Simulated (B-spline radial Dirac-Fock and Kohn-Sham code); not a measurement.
# How core holes in Tb⁴⁺ decay

System: Tb⁴⁺ in the configuration [Xe] 4f7, inside a Watson sphere of charge -4 and radius 3 Å (a model of the Madelung potential; inside it an electron's potential energy is raised by 19.2 eV).

The run's input, task.json:

```json
{"items": [{
  "Z": 65,
  "q": 4,
  "cfg": [[1, 0, 2], [2, 0, 2], [2, 1, 6], [3, 0, 2], [3, 1, 6], [3, 2, 10], [4, 0, 2], [4, 1, 6], [4, 2, 10], [4, 3, 7], [5, 0, 2], [5, 1, 6]],
  "A": 159,
  "rrms": 5.06,
  "watson": [-4, 3.0],
  "do": ["binding", "quiet", "decay"],
  "holes": ["K", "L1", "L2", "L3", "M1", "M2", "M3", "M4", "M5", "N1", "N2", "N3", "N4", "N5"]
}]}
```

Run with: `python xray_run.py task.json out`

Method: independent-particle rates on relativistic LDA orbitals of the hole state (multipoles up to L = 3, Coulomb Auger matrix elements, transition energies from Dirac-Fock). Computed with a radial B-spline solver.

Partial widths are in eV. Coster-Kronig decay leaves a hole in the same principal shell; its rates are the weakest part of the model, often 1.5 to 2.5 times too large and more for N holes. Holes without an open Auger channel, or with an unreliable SCF state, are not listed.

| hole | radiative | Auger | Coster-Kronig | total | fluorescence yield | lifetime (fs) |
| --- | --- | --- | --- | --- | --- | --- |
| 1s | 21.8 | 1.41 | 0 | 23.2 | 0.939 | 0.0284 |
| 2s | 0.435 | 1.76 | 2.43 | 4.63 | 0.0940 | 0.142 |
| 2p1/2 | 0.728 | 2.64 | 0.644 | 4.01 | 0.182 | 0.164 |
| 2p3/2 | 0.670 | 3.17 | 0 | 3.84 | 0.175 | 0.172 |
| 3s | 0.0146 | 0.746 | 10.0 | 10.8 | 0.00136 | 0.0610 |
| 3p1/2 | 0.0146 | 0.831 | 7.68 | 8.53 | 0.00172 | 0.0772 |
| 3p3/2 | 0.0150 | 0.930 | 6.10 | 7.04 | 0.00213 | 0.0934 |
| 3d3/2 | 0.00861 | 1.05 | 0 | 1.06 | 0.00812 | 0.620 |
| 3d5/2 | 0.00817 | 1.08 | 0 | 1.09 | 0.00751 | 0.605 |
| 4s | 0.000465 | 0.0922 | 9.58 | 9.67 | 4.80e-05 | 0.0680 |
| 4p1/2 | 0.000826 | 0.0950 | 7.23 | 7.33 | 0.000113 | 0.0898 |
| 4p3/2 | 0.000585 | 0.101 | 6.85 | 6.95 | 8.42e-05 | 0.0947 |
| 4d3/2 | 0.000367 | 0.0707 | 2.17 | 2.24 | 0.000164 | 0.294 |
| 4d5/2 | 0.000335 | 0.0789 | 2.13 | 2.21 | 0.000151 | 0.298 |
